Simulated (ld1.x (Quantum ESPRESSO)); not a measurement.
**Building the PAW potential for U (Z = 92) (PBE, scalar-relativistic).**

ld1.x (Quantum ESPRESSO) 7.5 was run on this input:

```
&input
   title='U', zed=92., rel=1, dft='PBE', iswitch=3,
   config='[Rn] 5f3 6d1 7s1.75 7p0',
   nld=4, rlderiv=4.85, eminld=-6.0, emaxld=5.0, deld=0.02
 /
 &inputp
   pseudotype=3, lpaw=.true., tm=.true., lloc=-1, rcloc=3.50,
   nlcc=.false.,
   which_augfun='PSQ', rmatch_augfun=1.35,
   file_pseudopw='U.UPF', file_wfcaegen='ae.wfc', file_wfcncgen='nc.wfc', file_beta='beta', file_chi='chi', file_wfcusgen='us.wfc'
 /
8
6S  1  0   2.00   0.00  1.85  2.10  0.0
7S  2  0   1.75   0.00  1.85  2.10  0.0
6P  2  1   6.00   0.00  2.70  3.50  0.0
7P  3  1   0.00   0.00  2.70  3.50  0.0
6D  3  2   1.00   0.00  3.90  4.45  0.0
6D  3  2   0.00   1.20  3.90  4.45  0.0
5F  4  3   3.00   0.00  1.20  1.60  0.0
5F  4  3   0.00   0.10  1.20  1.60  0.0
 &test
   configts(1)='5f3 6s2 6p6 6d1 7s1.75 7p0'
 /
```

Command:

```bash
ld1.x < U.in > U.out
```

The program printed (shortened: banner, matrices, multipoles, cross overlaps and the repeated all-electron block are left out):

```
[... start of the log left out ...]

     ------------------------ End of All-electron run ------------------------

     --------------------- Generating PAW atomic setup --------------------

      Generating local potential from pseudized AE potential:
      Matching radius rcloc =   3.5000

      Local pseudo, rcloc= 3.502 Estimated cut-off energy=     1.96 Ry

      Computing core charge for PAW:

       r > 1.14 : true rho core
       r < 1.14 : rho core = a sin(br)/r    a=  20.78  b=   2.36

      Integrated core pseudo-charge :  12.96
      Wfc-us  6S rcutus= 2.124  Estimated cut-off energy=    12.03 Ry
      Wfc-us  7S rcutus= 2.124  Estimated cut-off energy=    23.31 Ry
      Wfc-us  6P rcutus= 3.502  Estimated cut-off energy=     7.28 Ry
      Wfc-us  7P rcutus= 3.502  Estimated cut-off energy=    13.61 Ry
      Wfc-us  6D rcutus= 4.496  Estimated cut-off energy=     5.84 Ry
      Wfc-us  6D rcutus= 4.496  Estimated cut-off energy=     6.09 Ry
      Wfc-us  5F rcutus= 1.613  Estimated cut-off energy=    60.30 Ry
      Wfc-us  5F rcutus= 1.613  Estimated cut-off energy=    62.36 Ry

     Required augmentation: PSQ   radius:    1.350000

     Q pseudized with Bessel functions
     Expected ecutrho=     331.8080 due to l1=  3   l2=  3

 %%%%%%%%%%%%%%%%%%%%%%%%%%%%%%%%%%%%%%%%%%%%%%%%%%%%%%%%%%%%%%%%%%%%%%%%%%%%%%
     Error in routine new_paw_hamiltonian (1):
     negative rho
 %%%%%%%%%%%%%%%%%%%%%%%%%%%%%%%%%%%%%%%%%%%%%%%%%%%%%%%%%%%%%%%%%%%%%%%%%%%%%%

     stopping ...
```

The run stopped because the spherical valence density built from the smooth waves and the augmentation charge turned negative at some radius.

The run took about 0.18 s on one core of a shared server CPU.
